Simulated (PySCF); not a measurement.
PySCF input (TPSSh/def2-TZVPD):

```python
from pyscf import gto, scf, dft

mol = gto.M(
    atom='''
    I    -0.00000000   -0.00000000   -1.30342046
    I     0.00000000    0.00000000    1.30342046
    ''',
    basis='def2-tzvpd',
    ecp='def2-tzvp',
    charge=1,
    spin=1,
    symmetry='D2h',
    verbose=4,
)

mf = dft.UKS(mol, xc='tpssh').density_fit(auxbasis='def2-universal-jkfit')
mf.grids.level = 3
mf.conv_tol = 1e-9
mf.max_cycle = 100
mf.max_memory = 1500
mf.kernel()
if not mf.converged:
    mf = mf.newton()
    mf.kernel(mf.make_rdm1())
mf.analyze()
```

End of the output:

```
Extra cycle  E= -594.910055637188  delta_E= 1.59e-12  |g|= 6.24e-06  |ddm|= 9.16e-06
converged SCF energy = -594.910055637188  <S^2> = 0.75290546  2S+1 = 2.0029033
**** SCF Summaries ****
Total Energy =                        -594.910055637188066
Nuclear Repulsion Energy =             126.872243828748864
One-electron Energy =                -1275.950229934468098
Two-electron Energy =                  554.167930468531154
Two-electron Coulomb Energy =          598.142134367096787
DFT Exchange-Correlation Energy =      -43.974203898565598
HOMO-LUMO gap [eV] =                     0.800972403799394
Wave-function symmetry = B3g
alpha occupancy for each irrep:     Ag  B1g  B2g  B3g   Au  B1u  B2u  B3u
                                     6    1    3    3    1    5    3    3
beta  occupancy for each irrep:     Ag  B1g  B2g  B3g   Au  B1u  B2u  B3u
                                     6    1    3    2    1    5    3    3
**** MO energy ****
alpha MO #1 (Ag #1), energy= -7.04544442378294 occ= 1
alpha MO #2 (B1u #1), energy= -7.04542973990118 occ= 1
alpha MO #3 (Ag #2), energy= -5.08301948569749 occ= 1
alpha MO #4 (B1u #2), energy= -5.0827757823921 occ= 1
alpha MO #5 (B2u #1), energy= -5.0767367224892 occ= 1
alpha MO #6 (B3g #1), energy= -5.07671896181627 occ= 1
alpha MO #7 (B3u #1), energy= -5.0650709447531 occ= 1
alpha MO #8 (B2g #1), energy= -5.06505326649591 occ= 1
alpha MO #9 (Ag #3), energy= -2.16026582757892 occ= 1
alpha MO #10 (B2u #2), energy= -2.15758221818532 occ= 1
alpha MO #11 (B3g #2), energy= -2.15592268248939 occ= 1
alpha MO #12 (B1u #3), energy= -2.15531335697507 occ= 1
alpha MO #13 (B3u #2), energy= -2.14797032792826 occ= 1
alpha MO #14 (B2g #2), energy= -2.14631867182867 occ= 1
alpha MO #15 (B1g #1), energy= -2.14200080626553 occ= 1
alpha MO #16 (Au #1), energy= -2.14185347037091 occ= 1
alpha MO #17 (Ag #4), energy= -2.1403339748928 occ= 1
alpha MO #18 (B1u #4), energy= -2.13953805856689 occ= 1
alpha MO #19 (Ag #5), energy= -0.987917859181383 occ= 1
alpha MO #20 (B1u #5), energy= -0.893255606549546 occ= 1
alpha MO #21 (Ag #6), energy= -0.61049098204201 occ= 1
alpha MO #22 (B2u #3), energy= -0.56691983224786 occ= 1
alpha MO #23 (B3u #3), energy= -0.544719930731671 occ= 1
alpha MO #24 (B3g #3), energy= -0.501396211704684 occ= 1
alpha MO #25 (B2g #3), energy= -0.476869528251134 occ= 1
alpha MO #26 (B1u #6), energy= -0.368827279340186 occ= 0
alpha MO #27 (Ag #7), energy= -0.164710469476573 occ= 0
alpha MO #28 (B2u #4), energy= -0.127292318364104 occ= 0
alpha MO #29 (B1g #2), energy= -0.122591906821369 occ= 0
alpha MO #30 (Ag #8), energy= -0.121921784097394 occ= 0
alpha MO #31 (B3u #4), energy= -0.116905731195136 occ= 0
alpha MO #32 (B1u #7), energy= -0.112575539577866 occ= 0
alpha MO #33 (Ag #9), energy= -0.104643404684595 occ= 0
alpha MO #34 (B2u #5), energy= -0.101030665381668 occ= 0
alpha MO #35 (B3u #5), energy= -0.0951213111379383 occ= 0
alpha MO #36 (B3g #4), energy= -0.0764582846888695 occ= 0
alpha MO #37 (B2g #4), energy= -0.072616111443037 occ= 0
alpha MO #38 (B1u #8), energy= -0.0518780088095756 occ= 0
alpha MO #39 (Au #2), energy= -0.051103189979774 occ= 0
alpha MO #40 (B1u #9), energy= -0.0324221065443959 occ= 0
alpha MO #41 (Ag #10), energy= -0.00819119325489659 occ= 0
alpha MO #42 (B1u #10), energy= 0.00836612367288669 occ= 0
alpha MO #43 (B3g #5), energy= 0.0179818432907695 occ= 0
alpha MO #44 (B2g #5), energy= 0.0236305738418245 occ= 0
alpha MO #45 (B2u #6), energy= 0.0639253715878132 occ= 0
alpha MO #46 (B3u #6), energy= 0.0715434563645472 occ= 0
alpha MO #47 (Ag #11), energy= 0.0787678288457956 occ= 0
alpha MO #48 (B2u #7), energy= 0.0969723496107067 occ= 0
alpha MO #49 (B3u #7), energy= 0.105044461974779 occ= 0
alpha MO #50 (Ag #12), energy= 0.122002467964254 occ= 0
alpha MO #51 (B1g #3), energy= 0.122458868162394 occ= 0
alpha MO #52 (B3g #6), energy= 0.127811641468376 occ= 0
alpha MO #53 (B2g #6), energy= 0.137528590331437 occ= 0
alpha MO #54 (Ag #13), energy= 0.155046818003802 occ= 0
alpha MO #55 (B1u #11), energy= 0.16852363141856 occ= 0
alpha MO #56 (Au #3), energy= 0.168875148309419 occ= 0
alpha MO #57 (B3g #7), energy= 0.227295830545928 occ= 0
alpha MO #58 (B2g #7), energy= 0.238158226164843 occ= 0
alpha MO #59 (B1u #12), energy= 0.247423900466722 occ= 0
alpha MO #60 (B1u #13), energy= 0.250038120872047 occ= 0
alpha MO #61 (Ag #14), energy= 0.342706071522661 occ= 0
alpha MO #62 (B2u #8), energy= 0.489150555104516 occ= 0
alpha MO #63 (B3u #8), energy= 0.50532469626317 occ= 0
alpha MO #64 (B1u #14), energy= 0.509414704095937 occ= 0
alpha MO #65 (Ag #15), energy= 0.522992814434551 occ= 0
alpha MO #66 (B1g #4), energy= 0.524786546246635 occ= 0
alpha MO #67 (Ag #16), energy= 0.576961504425524 occ= 0
alpha MO #68 (B2u #9), energy= 0.577995646803917 occ= 0
alpha MO #69 (B3u #9), energy= 0.578095081698397 occ= 0
alpha MO #70 (B3g #8), energy= 0.591393826816389 occ= 0
alpha MO #71 (B2g #8), energy= 0.591397642034574 occ= 0
alpha MO #72 (Au #4), energy= 0.631268453660816 occ= 0
alpha MO #73 (B1u #15), energy= 0.631613876056226 occ= 0
alpha MO #74 (B3g #9), energy= 0.747624335612482 occ= 0
alpha MO #75 (B2g #9), energy= 0.763053036629241 occ= 0
alpha MO #76 (B1u #16), energy= 0.888526972661906 occ= 0
alpha MO #77 (B2u #10), energy= 0.934856673253387 occ= 0
alpha MO #78 (B3u #10), energy= 0.950684843326972 occ= 0
alpha MO #79 (Ag #17), energy= 0.996892711806833 occ= 0
alpha MO #80 (B3g #10), energy= 1.02873785069636 occ= 0
alpha MO #81 (B2g #10), energy= 1.04591029380073 occ= 0
alpha MO #82 (B1u #17), energy= 1.20427087321586 occ= 0
alpha MO #83 (B1g #5), energy= 1.20834692202404 occ= 0
alpha MO #84 (Ag #18), energy= 1.20837487728836 occ= 0
alpha MO #85 (Au #5), energy= 1.25273257751534 occ= 0
alpha MO #86 (B2u #11), energy= 1.25312092914561 occ= 0
alpha MO #87 (B1u #18), energy= 1.25403609665246 occ= 0
alpha MO #88 (B3u #11), energy= 1.26724775232107 occ= 0
alpha MO #89 (B3g #11), energy= 1.28506090122793 occ= 0
alpha MO #90 (B2g #11), energy= 1.29874385476387 occ= 0
alpha MO #91 (Ag #19), energy= 1.39767656257396 occ= 0
alpha MO #92 (B1u #19), energy= 1.44670689330541 occ= 0
alpha MO #93 (B2u #12), energy= 2.67482809239083 occ= 0
alpha MO #94 (B3u #12), energy= 2.68495661377389 occ= 0
alpha MO #95 (Ag #20), energy= 2.70682770502727 occ= 0
alpha MO #96 (B1g #6), energy= 2.70762908769354 occ= 0
alpha MO #97 (B2u #13), energy= 2.74419758808754 occ= 0
alpha MO #98 (B3u #13), energy= 2.74422643009203 occ= 0
alpha MO #99 (B3g #12), energy= 2.75267994615033 occ= 0
alpha MO #100 (B2g #12), energy= 2.75268114411649 occ= 0
alpha MO #101 (Ag #21), energy= 2.76060213199803 occ= 0
alpha MO #102 (B1u #20), energy= 2.78112277770656 occ= 0
[...]
```
